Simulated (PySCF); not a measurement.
Isomers of C5H13PSi.

All values: PBE0/pcSseg-1 (PySCF) at GFN2-xTB geometries, gas phase, one conformer each.

Question: Rank by HOMO energy, lowest first.
A. `[CH3:1][P:2]1[CH2:3][CH2:4][SiH2:5][CH2:6][CH2:7]1` with C1–P2–C3–C4 -170°, P2–C3–C4–Si5 64°, C3–C4–Si5–C6 -47°, C4–Si5–C6–C7 47°
B. `[CH2:1]=[CH:2][CH2:3][P:4]([SiH3:5])[CH2:6][CH3:7]` with C1–C2–C3–P4 -110°, C2–C3–P4–Si5 174°, C3–P4–C6–C7 174°
C. `[CH3:1][SiH:2]1[CH2:3][CH2:4][PH:5][CH2:6][CH2:7]1` with C1–Si2–C3–C4 76°, Si2–C3–C4–P5 63°, C3–C4–P5–C6 -73°, C4–P5–C6–C7 73°
D. `[CH2:1]=[CH:2][P@:3](=[CH2:4])([CH3:5])[CH2:6][SiH3:7]` with C1–C2–P3–C4 -13°, C2–P3–C6–Si7 -76°
E. `[SiH3:1][PH:2][CH:3]1[CH2:4][CH2:5][CH2:6][CH2:7]1` with Si1–P2–C3–C4 -71°, P2–C3–C4–C5 -156°, C3–C4–C5–C6 14°, C4–C5–C6–C7 13°, C5–C6–C7–C3 -34°
F. `[CH2:1]=[C:2]([CH3:3])[P:4]([SiH3:5])[CH2:6][CH3:7]` with C1–C2–P4–Si5 -130°, C2–P4–C6–C7 -58°

Answer: E (-6.97 eV), C (-6.81 eV), B (-6.67 eV), A (-6.54 eV), F (-6.30 eV), D (-5.38 eV).

Question: Rank by the lowest Hirshfeld charge on any atom, lowest value first.
A. `[CH2:1]=[CH:2][CH2:3][P:4]([SiH3:5])[CH2:6][CH3:7]` with C1–C2–C3–P4 -110°, C2–C3–P4–Si5 174°, C3–P4–C6–C7 174°
B. `[SiH3:1][PH:2][CH:3]1[CH2:4][CH2:5][CH2:6][CH2:7]1` with Si1–P2–C3–C4 -71°, P2–C3–C4–C5 -156°, C3–C4–C5–C6 14°, C4–C5–C6–C7 13°, C5–C6–C7–C3 -34°
C. `[CH2:1]=[CH:2][PH:3][Si:4]([CH3:5])([CH3:6])[CH3:7]` with C1–C2–P3–Si4 108°
D. `[CH3:1][P:2]1[CH2:3][CH2:4][SiH2:5][CH2:6][CH2:7]1` with C1–P2–C3–C4 -170°, P2–C3–C4–Si5 64°, C3–C4–Si5–C6 -47°, C4–Si5–C6–C7 47°
E. `[CH2:1]=[CH:2][P@:3](=[CH2:4])([CH3:5])[CH2:6][SiH3:7]` with C1–C2–P3–C4 -13°, C2–P3–C6–Si7 -76°

Answer: E (-0.312 e), C (-0.218 e), D (-0.167 e), A (-0.119 e), B (-0.078 e).

Question: Rank by the lowest IAO charge on any atom, highest value first.
A. `[CH3:1][P:2]1[CH2:3][CH2:4][SiH2:5][CH2:6][CH2:7]1` with C1–P2–C3–C4 -170°, P2–C3–C4–Si5 64°, C3–C4–Si5–C6 -47°, C4–Si5–C6–C7 47°
B. `[SiH3:1][PH:2][CH:3]1[CH2:4][CH2:5][CH2:6][CH2:7]1` with Si1–P2–C3–C4 -71°, P2–C3–C4–C5 -156°, C3–C4–C5–C6 14°, C4–C5–C6–C7 13°, C5–C6–C7–C3 -34°
C. `[CH2:1]=[P:2][CH2:3][Si:4]([CH3:5])([CH3:6])[CH3:7]` with C1–P2–C3–Si4 -91°
D. `[CH2:1]=[CH:2][P@:3](=[CH2:4])([CH3:5])[CH2:6][SiH3:7]` with C1–C2–P3–C4 -13°, C2–P3–C6–Si7 -76°
E. `[CH2:1]=[C:2]([CH3:3])[PH:4][SiH:5]([CH3:6])[CH3:7]` with C1–C2–P4–Si5 95°, C2–P4–Si5–C6 -71°
F. `[CH2:1]=[C:2]([CH3:3])[P:4]([SiH3:5])[CH2:6][CH3:7]` with C1–C2–P4–Si5 -130°, C2–P4–C6–C7 -58°

Answer: B (-0.268 e), F (-0.425 e), A (-0.609 e), E (-0.714 e), C (-0.737 e), D (-0.925 e).

All values together:

| SMILES | μ (D) | HOMO (eV) | LUMO (eV) | lowest IAO charge (e) | highest IAO charge (e) | lowest Hirshfeld charge (e) | highest Hirshfeld charge (e) |
| --- | --- | --- | --- | --- | --- | --- | --- |
| [SiH3]PC1CCCC1 | 1.42 | -6.97 | 0.31 | -0.268 (C) | +0.403 (Si) | -0.078 (H) | +0.248 (Si) |
| C[SiH]1CCPCC1 | 1.48 | -6.81 | 0.65 | -0.718 (C) | +0.903 (Si) | -0.215 (C) | +0.371 (Si) |
| CC[C@@H]1CC[Si@H]1P | 1.28 | -7.05 | 0.34 | -0.534 (C) | +0.680 (Si) | -0.166 (C) | +0.306 (Si) |
| C=PC[Si](C)(C)C | 1.46 | -7.07 | -1.40 | -0.737 (C) | +1.074 (Si) | -0.219 (C) | +0.411 (Si) |
| [H]/P=C(\C)[Si](C)(C)C | 1.66 | -7.07 | -1.60 | -0.720 (C) | +1.063 (Si) | -0.219 (C) | +0.398 (Si) |
| C=CP[Si](C)(C)C | 1.53 | -6.44 | -0.11 | -0.715 (C) | +0.902 (Si) | -0.218 (C) | +0.363 (Si) |
| C=CP(C)[SiH](C)C | 0.92 | -6.33 | -0.23 | -0.713 (C) | +0.740 (Si) | -0.217 (C) | +0.317 (Si) |
| C=C(C)P[SiH](C)C | 1.13 | -6.59 | -0.01 | -0.714 (C) | +0.750 (Si) | -0.216 (C) | +0.322 (Si) |
| C=C[P@](=C)(C)C[SiH3] | 2.96 | -5.38 | -0.57 | -0.925 (C) | +1.196 (P) | -0.312 (C) | +0.372 (P) |
| C=CCP([SiH3])CC | 1.13 | -6.67 | -0.07 | -0.425 (C) | +0.387 (Si) | -0.119 (C) | +0.244 (Si) |
| C=C(C)P([SiH3])CC | 1.13 | -6.30 | 0.03 | -0.425 (C) | +0.376 (Si) | -0.121 (C) | +0.243 (Si) |
| CP1CC[SiH2]CC1 | 1.00 | -6.54 | 0.93 | -0.609 (C) | +0.749 (Si) | -0.167 (C) | +0.336 (Si) |

Conformers: `[SiH3:1][PH:2][CH:3]1[CH2:4][CH2:5][CH2:6][CH2:7]1` with Si1–P2–C3–C4 -71°, P2–C3–C4–C5 -156°, C3–C4–C5–C6 14°, C4–C5–C6–C7 13°, C5–C6–C7–C3 -34°; `[CH3:1][SiH:2]1[CH2:3][CH2:4][PH:5][CH2:6][CH2:7]1` with C1–Si2–C3–C4 76°, Si2–C3–C4–P5 63°, C3–C4–P5–C6 -73°, C4–P5–C6–C7 73°; `[CH3:1][CH2:2][C@@H:3]1[CH2:4][CH2:5][Si@H:6]1[PH2:7]` with C1–C2–C3–C4 -68°, C5–Si6–P7–H 162° and 70°, C2–C3–C4–C5 -138°, C3–C4–C5–Si6 15°, C4–C5–Si6–P7 -132°, C2–C3–Si6–C5 132°; `[CH2:1]=[P:2][CH2:3][Si:4]([CH3:5])([CH3:6])[CH3:7]` with C1–P2–C3–Si4 -91°; `[CH2:1]=[CH:2][PH:3][Si:4]([CH3:5])([CH3:6])[CH3:7]` with C1–C2–P3–Si4 108°; `[CH2:1]=[CH:2][P:3]([CH3:4])[SiH:5]([CH3:6])[CH3:7]` with C1–C2–P3–C4 169°, C2–P3–Si5–C6 68°; `[CH2:1]=[C:2]([CH3:3])[PH:4][SiH:5]([CH3:6])[CH3:7]` with C1–C2–P4–Si5 95°, C2–P4–Si5–C6 -71°; `[CH2:1]=[CH:2][P@:3](=[CH2:4])([CH3:5])[CH2:6][SiH3:7]` with C1–C2–P3–C4 -13°, C2–P3–C6–Si7 -76°; `[CH2:1]=[CH:2][CH2:3][P:4]([SiH3:5])[CH2:6][CH3:7]` with C1–C2–C3–P4 -110°, C2–C3–P4–Si5 174°, C3–P4–C6–C7 174°; `[CH2:1]=[C:2]([CH3:3])[P:4]([SiH3:5])[CH2:6][CH3:7]` with C1–C2–P4–Si5 -130°, C2–P4–C6–C7 -58°; `[CH3:1][P:2]1[CH2:3][CH2:4][SiH2:5][CH2:6][CH2:7]1` with C1–P2–C3–C4 -170°, P2–C3–C4–Si5 64°, C3–C4–Si5–C6 -47°, C4–Si5–C6–C7 47°.

Time and hardware: 12 timed runs behind this (PBE0/pcSseg-1 NMR shielding; inputs of 20 atoms) took 19 s to 1.7 min of wall time each (median 47 s), on one thread of various AMD EPYC, Arm Neoverse and Intel Xeon processors (where recorded). Some hosts were shared, so the times are rough.
